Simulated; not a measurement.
trans-PtI2(PMe2H)2 (C4H14I2P2Pt), relaxed as a triplet with UKS r2SCAN-D4/def2-SVP, starting from the r2SCAN-D4/def2-SVP geometry of the neutral singlet. Force threshold 0.03 eV/Å.

In the def2 sets I, Pt take a core potential; there is no spin–orbit coupling. The name describes the singlet; other states may take another shape. At r2SCAN-D4/def2-SVP a singlet of charge 0 lies 1.64 eV below the triplet, each at its own geometry.

Start:

```csv
atom,x (Å),y (Å),z (Å)
Pt1,0.032,-0.002,-0.013
I2,-1.008,0.912,-2.284
P3,0.449,2.177,0.643
C4,1.583,3.124,-0.432
C5,-1.031,3.231,0.838
H6,1.071,2.284,1.915
H7,2.545,2.593,-0.494
H8,1.746,4.139,-0.038
H9,1.146,3.173,-1.441
H10,-1.551,3.282,-0.130
H11,-1.706,2.770,1.574
H12,-0.754,4.243,1.173
I13,1.043,-0.913,2.271
P14,-0.400,-2.179,-0.664
C15,1.042,-3.298,-0.752
C16,-1.633,-3.055,0.362
H17,-0.951,-2.288,-1.968
H18,1.782,-2.877,-1.448
H19,0.742,-4.301,-1.094
H20,1.498,-3.358,0.248
H21,-1.259,-3.093,1.396
H22,-2.575,-2.488,0.352
H23,-1.811,-4.074,-0.014
```

```json
{"step": "1", "energy (eV)": "-42401.7761", "largest force component (eV/Å)": "1.525", "SCF passes": "20"}
{"step": "2", "energy (eV)": "-42402.0700", "largest force component (eV/Å)": "0.183", "SCF passes": "30"}
{"step": "3 (rejected)", "energy (eV)": "-42401.9467", "largest force component (eV/Å)": "1.359", "SCF passes": "30"}
{"step": "4", "energy (eV)": "-42402.0757", "largest force component (eV/Å)": "0.034", "SCF passes": "25"}
{"step": "5", "energy (eV)": "-42402.0790", "largest force component (eV/Å)": "0.041", "SCF passes": "23"}
{"step": "6", "energy (eV)": "-42402.0832", "largest force component (eV/Å)": "0.068", "SCF passes": "24"}
{"step": "7", "energy (eV)": "-42402.0907", "largest force component (eV/Å)": "0.075", "SCF passes": "26"}
{"step": "8", "energy (eV)": "-42402.1164", "largest force component (eV/Å)": "0.107", "SCF passes": "28"}
{"step": "9", "energy (eV)": "-42402.1480", "largest force component (eV/Å)": "0.134", "SCF passes": "27"}
{"step": "10", "energy (eV)": "-42402.1951", "largest force component (eV/Å)": "0.175", "SCF passes": "27"}
{"step": "11", "energy (eV)": "-42402.2492", "largest force component (eV/Å)": "0.192", "SCF passes": "26"}
{"step": "12", "energy (eV)": "-42402.3007", "largest force component (eV/Å)": "0.189", "SCF passes": "26"}
{"step": "13", "energy (eV)": "-42402.3515", "largest force component (eV/Å)": "0.125", "SCF passes": "25"}
{"step": "14", "energy (eV)": "-42402.3891", "largest force component (eV/Å)": "0.038", "SCF passes": "25"}
{"step": "15", "energy (eV)": "-42402.4147", "largest force component (eV/Å)": "0.055", "SCF passes": "25"}
{"step": "16", "energy (eV)": "-42402.4230", "largest force component (eV/Å)": "0.162", "SCF passes": "21"}
{"step": "17", "energy (eV)": "-42402.4319", "largest force component (eV/Å)": "0.203", "SCF passes": "21"}
{"step": "18", "energy (eV)": "-42402.4470", "largest force component (eV/Å)": "0.132", "SCF passes": "22"}
{"step": "19", "energy (eV)": "-42402.4584", "largest force component (eV/Å)": "0.095", "SCF passes": "20"}
{"step": "20", "energy (eV)": "-42402.4645", "largest force component (eV/Å)": "0.156", "SCF passes": "22"}
{"step": "21", "energy (eV)": "-42402.4681", "largest force component (eV/Å)": "0.091", "SCF passes": "22"}
{"step": "22", "energy (eV)": "-42402.4713", "largest force component (eV/Å)": "0.038", "SCF passes": "22"}
{"step": "23", "energy (eV)": "-42402.4723", "largest force component (eV/Å)": "0.017", "SCF passes": "20"}
{"step": "24", "energy (eV)": "-42402.4726", "largest force component (eV/Å)": "0.015", "SCF passes": "21"}
```

Force components are those of the run's own axes.

End:

```xyz
23

Pt    0.181   -0.011   -0.083
I    -2.145    0.832   -1.360
P     0.767    2.181    0.447
C     1.128    3.257   -0.989
C    -0.456    3.112    1.433
H     1.947    2.308    1.230
H     1.964    2.836   -1.567
H     1.377    4.281   -0.671
H     0.235    3.272   -1.632
H    -1.397    3.147    0.862
H    -0.641    2.566    2.370
H    -0.103    4.131    1.649
I    -0.466   -0.670    2.544
P    -0.059   -2.225   -0.768
C     1.145   -3.398   -0.043
C    -1.692   -2.979   -0.457
H     0.111   -2.436   -2.164
H     2.167   -3.091   -0.309
H     0.965   -4.426   -0.392
H     1.042   -3.352    1.052
H    -1.881   -2.945    0.628
H    -2.461   -2.373   -0.960
H    -1.729   -4.017   -0.818
```

By distances, no bond broke or formed. The bond that changes most is Pt1–I13, from 2.66 to 2.78 Å (atoms count from 1).

The force fell under the threshold at step 23, but the optimiser went on. No frequencies were taken in this run, so the end may be a saddle point.

Run time 3.2 min (6 threads of Intel Xeon on a shared host).
